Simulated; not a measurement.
Consider the hydrogenolysis of a C–C bond: `CCB(Cl)Br` + H₂ → `CB(Cl)Br` + CH₄.

Gas-phase electronic energies from the program, PBE0-D4/def2-TZVP geometries. CBS: MP2 limit from def2 TZ/QZ plus the TZ coupled-cluster correction, frozen cores. This one scheme is used for every species. DFT in def2-TZVPP. For Br outer-core shells are correlated without core-valence functions, which leaves a few kJ/mol of doubt a bond. Scalar relativity is left out up to krypton. One conformer a species, not always the lowest.

| species | BHLYP-D4 energy (Eh) |
| --- | --- |
| `CCB(Cl)Br` | -3138.50590 |
| H₂ | -1.17009 |
| `CB(Cl)Br` | -3099.20371 |
| CH₄ | -40.50336 |

Q: Work out ΔE.

A: ΔE = (-3099.20371) + (-40.50336) − (-3138.50590) − (-1.17009) = -0.03108 Eh = -19.5 kcal/mol. CCSD(T)/CBS gives -17.6 kcal/mol.

Largest T1 diagnostic among the species: 0.010.

Leaving LDA and LC-ωPBE aside and taking each functional with its dispersion term where it has one, the values, not all of them listed here, spread over 3.4 kcal/mol, from B97M-V to revPBE-D4. LDA lies +2.3 kcal/mol from PBE without D4. The D4 term adds +2.2 kcal/mol with B3LYP and +1.2 kcal/mol with PBE0; it sums over pairs of atoms, weighted by their polarisabilities, and B3LYP, whose exchange is more repulsive, gets the larger term. In def2-TZVPP, CCSD(T) changes the Hartree–Fock value by +4.8 kcal/mol (the triples alone add +0.9 kcal/mol) and MP2 changes it by +5.6 kcal/mol.

B3LYP here is the variant with VWN-RPA as its local correlation; programs differ in this.

Wall-clock times of runs on species here (2 to 10 atoms): revPBE-D4/def2-TZVPP single point (4 runs), 0.1 to 3.1 s each on 2 to 4 threads; PBE0-D4/def2-TZVPP single point (4 runs), 0.05 to 4.9 s each on 2 to 4 threads; LC-wPBE/def2-TZVPP single point, 5 s on 2 threads; PBE0-D4/def2-TZVP vibrational analysis (4 runs), 0.15 s to 3.1 min each on 2 to 4 threads. The processor wasn't recorded. The program was a development build.
